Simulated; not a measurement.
Kinetic energies: the exact non-interacting value of the Kohn-Sham orbitals and orbital-free approximations, as 100 (|E| - |E exact|)/|E exact|, negative where the magnitude is too small. Species: Ca [Ar] 4s2; Cm+ [Rn] 5f7 7s2. All-electron calculation, non-relativistic Kohn-Sham, PBE, spin-polarised, spherical densities, point nucleus. Program: a radial shooting solver on a logarithmic mesh with Libxc functionals. Every spin shell is full or empty, so the densities are truly spherical. Functionals are evaluated on that one density, not self-consistently.

functional            Ca      Cm+
exact (hartree)  676.672  28391.5
Thomas-Fermi       -6.94    -4.34
von Weizsacker    -43.34   -66.71
TF + vW/9          -0.65    -0.64
TF + vW/5          +4.39    +2.32
LC94               +0.08    +0.04
revAPBEK           +0.51    +0.19
Thakkar            -0.21    -0.81
Pearson            -1.41    -0.77
PG1               +22.42   +11.57
Ernzerhof          -0.13    -0.45

Time and hardware: of two timed runs behind this, the shorter took 0.13 s of wall time and the longer 0.29 s, on one thread (processor not recorded).
